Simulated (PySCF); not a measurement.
**NMR parameters of Ga(NH2Me)F3**

Ga(NH2Me)F3, CH5F3GaN, point group C1.

Bonds: Ga1-N2 2.047 Å, Ga1-F9 1.758 Å, Ga1-F10 1.759 Å, Ga1-F11 1.753 Å, N2-C3 1.472 Å. N2 carries H4, H5; C3 carries H6, H7, H8.

GIAO calculations in PySCF on the PBE0-D3(BJ)/def2-SVP structure: isolated species, non-relativistic, equivalent atoms averaged; basis pcSseg-1 (pcSseg-2 on Ga).

Task: Give the isotropic shieldings (ppm) with B3LYP, PBE, PBE0.

Result: 
```json
{"atoms": "Ga1", "environment": "Ga bonded to 3 F, N", "B3LYP": "1614", "PBE": "1561", "PBE0": "1632"}
{"atoms": "F9/F10/F11", "environment": "fluorine bonded to Ga", "B3LYP": "386.1", "PBE": "369.0", "PBE0": "392.5"}
{"atoms": "N2", "environment": "nitrogen bonded to C, Ga, 2 H", "B3LYP": "220.6", "PBE": "218.1", "PBE0": "227.5"}
{"atoms": "C3", "environment": "carbon bonded to N, 3 H", "B3LYP": "149.8", "PBE": "150.7", "PBE0": "155.8"}
{"atoms": "H6/H7/H8", "environment": "hydrogen on a carbon bonded to N", "B3LYP": "28.56", "PBE": "28.42", "PBE0": "28.45"}
{"atoms": "H4/H5", "environment": "hydrogen on a nitrogen bonded to C, Ga", "B3LYP": "29.55", "PBE": "29.44", "PBE0": "29.44"}
{"atoms": "HOMO–LUMO gap (eV)", "environment": "–", "B3LYP": "9.04", "PBE": "6.87", "PBE0": "9.70"}
```

Task: And the chemical shifts, against references computed in the same way?

Result: 
| atoms | nucleus, reference | B3LYP | PBE | PBE0 |
| --- | --- | --- | --- | --- |
| Ga1 | 71Ga, [Ga(H2O)6]3+ | 185 | 186 | 185 |
| F9/F10/F11 | 19F, CFCl3 | -214.1 | -224.2 | -215.2 |
| N2 | 15N, NH3 | 43.0 | 47.0 | 38.2 |
| C3 | 13C, TMS | 29.4 | 29.3 | 28.6 |
| H6/H7/H8 | 1H, TMS | 2.83 | 2.78 | 2.81 |
| H4/H5 | 1H, TMS | 1.83 | 1.75 | 1.83 |

Task: Which part of the shielding of Ga1 depends on the functional?

Result: Diamagnetic: B3LYP 2643, PBE 2644, PBE0 2643 ppm; paramagnetic: B3LYP -1030, PBE -1083, PBE0 -1011 ppm. The diamagnetic part, set mainly by inner electrons, hardly moves; the paramagnetic part goes with low-lying magnetically allowed excitations and carries the spread.

Task: What couplings does PBE/pcJ-1 (pcSseg-1 on Ga) (spin–dipole term only in couplings to heteroatoms) give?

Result: 1J(C3,H6) = 135.1, 1J(N2,H4) = -66.2, 1J(N2,C3) = -2.8, 2J(F9,F10) = -132.4, 2J(H6,H7) = -11.3, 2J(H4,H5) = -9.5, 3J(H4,H6) = 7.9 Hz (averaged over equivalent pairs; isotopes 13C, 1H, 15N, 19F).

Relativistic effects, spin–orbit coupling among them, are left out; they matter for Ga and for the light atoms bonded to it. Unscaled 19F shifts against computed CFCl3 carry errors that often reach 10 to 50 ppm. Experimental scales use liquid or dissolved standards, which lie at an offset from isolated NH3 (liquid NH3: subtract about 20 ppm).

Wall times with 11 atoms in the input: B3LYP/pcSseg-1 Ga:pcSseg-2 NMR shielding, 24 s; PBE0/pcSseg-1 Ga:pcSseg-2 NMR shielding, 31 s; PBE/pcSseg-1 Ga:pcSseg-2 NMR shielding, 34 s; PBE/pcJ-1 Ga:pcSseg-1 indirect spin-spin coupling, 40 s. They ran on one thread of Arm Neoverse V1. The times give a sense of scale, and aren't a controlled comparison. The hosts were shared, so the times are rough.
